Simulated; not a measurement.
Charge is removed step by step from the 6d5/2 level of neutral moscovium, starting from [Rn] 5f14 6d(3/2: 4, 5/2: 6) 7s2 7p3. Method: Dirac Kohn-Sham, LDA (Slater exchange, Perdew-Wang correlation), spin-unpolarised, spherical densities, finite nucleus; open shells fill j = l - 1/2 first; Fermi nuclear charge, rms radius 6.1 fm (estimated from 0.836 A^(1/3) + 0.57 fm); computed with a radial shooting solver on a logarithmic mesh with Libxc functionals.

removed (e)  E - E(0) (eV)  eigenvalue (eV)  E minus straight line (eV)
0                    0.000          -17.792                       0.000
0.125                2.304          -19.075                      -0.593
0.25                 4.770          -20.391                      -1.023
0.375                7.403          -21.736                      -1.287
0.5                 10.205          -23.108                      -1.381
0.625               13.181          -24.503                      -1.303
0.75                16.332          -25.922                      -1.048
0.875               19.662          -27.361                      -0.615
1                   23.173          -28.821                       0.000

Removing the whole electron costs 23.173 eV by Delta-SCF, against 17.792 eV from minus the eigenvalue at the starting occupation. Slater's transition state (half an electron removed) gives 23.108 eV. Integrating minus the eigenvalue over the occupation (Janak's theorem) gives 23.173 eV. The mean slope of the eigenvalue, de/dn, is 11.0 eV per electron.

Time and hardware: 9 timed runs behind this needed 0.23 to 0.33 s of wall time each (median 0.24 s), on one thread (processor not recorded).
